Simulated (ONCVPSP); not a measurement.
PBEsol ONCV dataset for Pd, fully relativistic all-electron reference.

ONCVPSP 4.0.1 input, shortened (lines: element, Z, core and valence counts, functional; n l f; lmax; l rc ep ncon nbas qcut; lloc lpopt rc5 dvloc0; l nproj debl; icmod fcfact rcfact), PBEsol, fully relativistic:

```
  Pd 46.00    6    3  -116133      upf
    1    0    2.00
    2    0    2.00
    2    1    6.00
    3    0    2.00
    3    1    6.00
    3    2   10.00
    4    0    2.00
    4    1    6.00
    4    2   10.00
    2
    0    1.45    0.00    3    7    7.40
    1    1.65    0.00    4    8    6.60
    2    1.30    0.00    4    9    7.60
    4    5    1.20    0.00
    0    1    3.30
    1    1    4.00
    2    1    1.30
    3    5.50    1.80
```

Open shells are filled in proportion to 2j + 1.

All-electron outer shells of the reference configuration (PBEsol, scalar-relativistic, ld1.x):

```csv
shell,level (eV),outermost node (bohr),outermost maximum (bohr)
4s,-85.25,0.45,0.85
4p,-51.14,0.46,0.91
4d,-4.05,0.45,1.10
```

Task: Does the generator finish with these settings?

Result: Yes, a potential is produced and its reference levels are reproduced.

Task: Estimate the cutoffs (Ha) at which the residual kinetic energy of the hardest occupied pseudo-wave falls to 1 and 0.1 mHa per electron.

Result: 29 Ha and 102 Ha.

Task: What does a ghost test show?

Result: No bound ghost flagged; no localised positive-energy state flagged.

Task: Which valence shell sets the plane-wave cutoff?

Result: 4d: 29 Ha for 1 mHa per electron, against 21 Ha for 4s.

Its largest configuration-test error is +2.0 meV (4s2 4p6 4d8). 2 of 4 tests not solved or not reliable.

The ONCVPSP run behind this needed 6.4 s (wall time) on one thread (processor not recorded).
